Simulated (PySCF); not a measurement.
## Assigning NMR signals

Bonds (- single, = double, # triple, : aromatic): F1-C2 1.358 Å, C2-O3 1.383 Å, O3-B4 1.354 Å, B4-F5 1.324 Å, B4-O6 1.356 Å, O6-C7 1.395 Å, C7-C8 1.514 Å, C8-F9 1.336 Å, C8-F10 1.331 Å, C8-F11 1.333 Å. C2 carries H12, H13; C7 carries H14, H15.

Theory: J couplings at B3LYP/pcJ-1 (spin–dipole term only in couplings to heteroatoms), shielding tensors at HF/pcSseg-2 (GIAO), geometry: PBE0-D3(BJ)/def2-SVP, in PySCF (in vacuum, non-relativistic Hamiltonian, one computed conformer, rapidly exchanging positions averaged).

δ = σ(ref) − σ, references computed at the same level: $^{13}$C (σref 191.47) and $^{1}$H (σref 31.68) against TMS.

**Question.** Assign these signals to the numbered atoms. $^{13}$C{$^{1}$H} NMR (computed): δ 115.1 (q, J = 345.0 Hz), 90.0 (dd, J = 287.2, 4.4 Hz), 59.2 (qd, J = 38.9, 6.7 Hz).

**Answer.** 
```tsv
δ (ppm)	atoms	environment	reason
115.1	C8	CF3 carbon	3 electronegative neighbours deshield it
90.0	C2	sp3 CH2 bonded to F and O	2 electronegative neighbours deshield it
59.2	C7	sp3 CH2 bonded to O	pulled downfield by the heteroatom
```

**Question.** Assign these signals to the numbered atoms. $^{1}$H NMR (400 MHz, computed): δ 5.08 (d, J = 57.6 Hz, 2H), 3.95 (q, J = 8.3 Hz, 2H).

**Answer.** 
5.08 → H12/H13, hydrogen on an sp3 CH2 bonded to F and O: its carbon carries F and O, which withdraws density
3.95 → H14/H15, hydrogen on an sp3 CH2 bonded to O: its carbon carries O, which withdraws density

C–F couplings over four or more bonds (about 3 Hz to the para carbon of a fluoroarene) are left out. Common functionals overestimate the size of one-bond C–F couplings by tens of Hz; these are unscaled. Splittings below 1 Hz are ignored in the labels, and close J values are merged. Shifts are as computed, not scaled to solution data. Of 1328 compounds with measured shifts, 309 miss one by over three times the rms of a fit or turn the order of signals round; such compounds aren't used in these exercises. Signals without a measured value on file couldn't be tested in this way.

Wall times with 15 atoms in the input: HF/pcSseg-2 NMR shielding, 74 s; B3LYP/pcJ-1 indirect spin-spin coupling, 2.1 min. They ran on 2 threads of Intel Xeon Platinum 8259CL. This isn't a like-for-like benchmark. The hosts were shared with other jobs, which can slow a run.
